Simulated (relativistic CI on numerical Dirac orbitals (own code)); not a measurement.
# One change at a time: Og L

Base calculation: Dirac-Coulomb-Breit CI, separate exchange-only KLI orbitals for each configuration, model QED (radiative potential, 1s self-energy scaled to tabulated hydrogen-like ionisation energies up to Z = 110 and extrapolated), unscaled Slater integrals.

Configuration list (outside the closed core [Kr] 4d10 4f14): 5s2 5p6 5d, 5s2 5p6 5f, 5s2 5p5 5d2, 5s2 5p6 5g, 5s2 5p6 6s, 5s2 5p5 5d 5f, 5s 5p6 5d2, 5s2 5p5 5d 5g, 5s2 5p6 6p, 5s 5p6 5d 5f, 5s2 5p5 5d 6s, 5s2 5p6 6d, 5p6 5d3, 5p5 5d4, 5p5 5d3 5f. Double excitations out of closed p, d and f shells are left out; levels of such configurations are missing from the list, as are those of other unlisted configurations, and high levels can miss mixing partners. These lack a partner that the ground configuration has and come out too high: 5s2 5p5 5d 5g, 5s2 5p5 5d 6s.

The lowest level and the first level of each name with at least 55 % of one term (blank where a level has no safe partner in the second run):

| Level | Base (eV) | Shift (eV) |
| --- | --- | --- |
| 5s2 5p6 5d 2D_3/2 | 0.000 | 0.000 |
| 5s2 5p6 5d 2D_5/2 | 57.567 | -57.567 |
| 5s2 5p5 5d2 4D°_1/2 | 186.172 | -23.884 |
| 5s2 5p5 5d2 4G°_9/2 | 241.752 | -74.949 |
| 5s2 5p5 5d2 2H°_11/2 | 246.078 |  |
| 5s2 5p5 5d2 2G°_9/2 | 253.788 |  |
| 5s2 5p5 5d2 2F°_5/2 | 262.144 |  |
| 5s2 5p5 5d2 2P°_1/2 | 272.734 | -98.067 |
| 5s2 5p5 5d2 4G°_11/2 | 298.975 |  |
| 5s2 5p6 5f 2F°_5/2 | 307.137 | -59.512 |
| 5s2 5p6 6s 2S_1/2 | 408.776 |  |
| 5s2 5p5 5d 5f 4G_5/2 | 470.523 | -77.599 |
| 5s2 5p6 6p 2P°_1/2 | 473.146 |  |
| 5s2 5p5 5d 5f 4D_1/2 | 481.837 | -81.369 |

At this charge energies of transitions that change n are usually good to better than 1 %, and those within a shell (Δn = 0) to a few per cent.

Question: One thing was changed in a second run, which moved the levels as shown. Which?
A. Breit term removed
B. configuration mixing switched off
C. QED terms removed
D. one mean potential for all configurations
E. non-relativistic limit

Answer: E. Non-relativistic limit. Without relativity the fine structure collapses and s electrons lose their extra binding.

LS names give the leading component of a level, which can be under half, so a name can repeat, a term be missing and a line seem to break the LS rules.

Of two timed runs behind this, the shorter took 1.2 s of wall time and the longer 1.7 s, on one thread of Intel Xeon 6975P-C (Granite Rapids). The hosts were shared with other jobs.
